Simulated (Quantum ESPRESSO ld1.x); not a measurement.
The numbers below are computed, except where a source is named.
Species: Ag2+. Configuration: [Ar] 3d10 4s1.5 4p6 4d9.5 (fractional occupations, a model configuration). Code: ld1.x of Quantum ESPRESSO 7.5. Model: Dirac Kohn-Sham, PBEsol, spin-unpolarised, spherical densities, point nucleus; open shells are shared between the two j in proportion to 2j + 1.

Unscreened Slater integrals over Kohn-Sham orbitals (cm^-1). Large and small components are both included.

| integral | value |
|---|---|
| F0(4d5/2,4d5/2) | 152840 |
| F2(4d5/2,4d5/2) | 75848 |
| F4(4d5/2,4d5/2) | 49490 |
| F0(4d5/2,4d3/2) | 153780 |
| F2(4d5/2,4d3/2) | 76316 |
| G2(4d5/2,4d3/2) | 76275 |
| G4(4d5/2,4d3/2) | 49781 |
| F0(4d5/2,4p3/2) | 171090 |
| F2(4d5/2,4p3/2) | 84204 |
| G1(4d5/2,4p3/2) | 106100 |
| G3(4d5/2,4p3/2) | 64781 |
| F0(4d5/2,4p1/2) | 173030 |
| G3(4d5/2,4p1/2) | 64199 |
| F0(4d5/2,4s1/2) | 177100 |
| G2(4d5/2,4s1/2) | 77710 |
| F0(4d3/2,4d3/2) | 154740 |
| F2(4d3/2,4d3/2) | 76807 |
| F0(4d3/2,4p3/2) | 172400 |
| F2(4d3/2,4p3/2) | 85151 |
| G1(4d3/2,4p3/2) | 107550 |
| G3(4d3/2,4p3/2) | 65700 |
| F0(4d3/2,4p1/2) | 174380 |
| G1(4d3/2,4p1/2) | 106900 |
| F0(4d3/2,4s1/2) | 178560 |
| G2(4d3/2,4s1/2) | 79152 |
| F0(4p3/2,4p3/2) | 197120 |
| F2(4p3/2,4p3/2) | 103170 |
| F0(4p3/2,4p1/2) | 200110 |
| G2(4p3/2,4p1/2) | 104420 |
| F0(4p3/2,4s1/2) | 206380 |
| G1(4p3/2,4s1/2) | 139390 |
| F0(4p1/2,4p1/2) | 203280 |
| F0(4p1/2,4s1/2) | 209890 |
| G1(4p1/2,4s1/2) | 142940 |
| F0(4s1/2,4s1/2) | 217250 |

The calculation behind this took 0.65 s on one thread (processor not recorded).
